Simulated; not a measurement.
Exchange energies: the exact (Fock) value of the Kohn-Sham orbitals and density-functional approximations, as 100 (|E| - |E exact|)/|E exact|, negative where the magnitude is too small. Species: Li [He] 2s1; Ru3+ [Kr] 4d5. Calculated with a radial shooting solver on a logarithmic mesh with Libxc functionals: non-relativistic Kohn-Sham, r2SCAN, spin-polarised, spherical densities, point nucleus; meta-GGA in the generalised Kohn-Sham scheme. Every spin shell is full or empty, so the densities are truly spherical. Functionals are evaluated on that one density, not self-consistently.

| functional | Li | Ru3+ |
|---|---|---|
| exact (hartree) | -1.77731 | -128.402 |
| LDA | -13.58 | -5.19 |
| PBE | -1.21 | -0.49 |
| PBEsol | -5.60 | -2.43 |
| RPBE | +0.50 | -0.26 |
| PW91 | -0.88 | -0.06 |
| OPTX | +0.02 | +1.05 |
| WC | -3.28 | -0.97 |
| EV93 | +4.77 | -0.23 |
| revTPSS | +0.31 | -0.93 |
| r2SCAN | +0.13 | -0.09 |
| MS2 | +0.56 | -0.56 |
| Tao-Mo | +0.57 | -0.81 |
| TASK | -0.67 | -2.31 |

Timing: of two timed runs behind this, the shorter took 0.1 s of wall time and the longer 0.16 s, on one thread (processor not recorded).
